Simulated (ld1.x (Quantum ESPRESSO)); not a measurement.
**PBE ultrasoft dataset for plutonium, scalar-relativistic all-electron reference.**

```
Element                 : plutonium (Pu)
Generator               : ld1.x (Quantum ESPRESSO) 7.5
Type                    : ultrasoft
Functional              : PBE
Relativity              : scalar-relativistic
Frozen core             : [Xe] 4f14 5d10
Valence charge          : 16
Reference configuration : 5f6 6s2 6p6 6d0 7s2 7p0
Partial waves           : 6s (bound): rcut 2.35, rcutus 2.75 bohr; 7s (bound): rcut 2.35, rcutus 2.75 bohr; 6p (bound): rcut 2.30, rcutus 2.40 bohr; 7p (bound, empty): rcut 2.30, rcutus 2.40 bohr; 6d (bound, empty): rcut 2.80, rcutus 3.30 bohr; 6d channel at 0.3 Ry: rcut 2.80, rcutus 3.30 bohr; 5f (bound): rcut 1.40, rcutus 1.85 bohr; 5f channel at 1.4 Ry: rcut 1.40, rcutus 1.85 bohr
Local potential         : all-electron potential smoothed inside 2.20 bohr (lloc = -1)
Core correction         : a·sin(br)/r model core inside 1.10 bohr
Augmentation charge     : built from norm-conserving waves at rcut, not smoothed further
```

Poles of the logarithmic derivatives, all-electron (AE) and pseudo (PS). s: poles at -3.6, 1.1 (AE) and -3.7, 1.7 (PS) Ry. p: poles at -1.6, 2.3 (AE) and -1.7, -1.5, 3.2 (PS) Ry. d: poles at 0.4, 4.3 (AE) and 0.3, 3.7 (PS) Ry. f: poles at -0.1, 2.7 (AE) and -0.2, 2.6 (PS) Ry. Test radius 3.58 bohr.

* Configuration tests: test run stopped at test 4 of 7 (negative rho)
* Lowest eigenvalue of the overlap operator: -0.07 (s channel); it is negative, so in a basis up to 400 Ry S is not positive definite and the file is unfit for use

An occupied level of the Bessel-basis test differs from the generator's by 0.32 Ry, so cutoffs and ghosts were not judged. Its overlap operator is not positive definite in a basis up to 400 Ry (lowest eigenvalue s -0.07), so the file is unfit for use: the generalised eigenproblem breaks down once the basis is large enough, and its test numbers describe a broken file. The potential misses its own reference levels by up to 1.5 eV, so it is not fit for use.

Time and hardware: the calculation behind this took 2.8 s on one thread (processor not recorded).
